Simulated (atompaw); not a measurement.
## Ge (Z = 32): PAW (atompaw) pseudisation with PBEsol, scalar-relativistic reference atom.

germanium (Ge), PAW, made with atompaw 4.2.0.5 (PBEsol, scalar-relativistic). Core [Ne], reference 3s2 3p6 3d10 4s2 4p2. Waves: 3s (bound): rc 0.85 bohr; 4s (bound): rc 1.25 bohr; 3p (bound): rc 1.10 bohr; 4p (bound): rc 1.25 bohr; 3d (bound): rc 1.25 bohr; 3d channel at -1.5 Ry: rc 1.25 bohr. Local part: troulliermartins scheme with l = 3 at -0.5 Ry, radius 0.85 bohr. Core correction: smooth core density matched at 1.00 bohr. Augmentation charge: besselshape compensation charge, radius 1.05 bohr; PAW radius 1.25 bohr; waves and projectors: custom rrkj gramschmidtortho.

All-electron outer shells of the reference configuration (PBEsol, scalar-relativistic, ld1.x):

```
shell  level (eV)  outermost node (bohr)  outermost maximum (bohr)
   2s    -1370.64                   0.06                      0.18
   2p    -1198.08                      –                      0.14
   3s     -168.12                   0.26                      0.54
   3p     -115.43                   0.23                      0.54
   3d      -29.31                      –                      0.50
   4s      -11.74                   0.77                      1.75
   4p       -3.90                   0.82                      2.22
```

(1) Does this generation succeed?

Results:

(1) No. atompaw 4.2.0.5 stopped with "atompaw: The overlap operator has at least one negative eigenvalue!": the overlap operator built from these waves and projectors is not positive definite.

Run time: the atompaw run behind this lasted 8.9 s of wall time on one thread (processor not recorded).
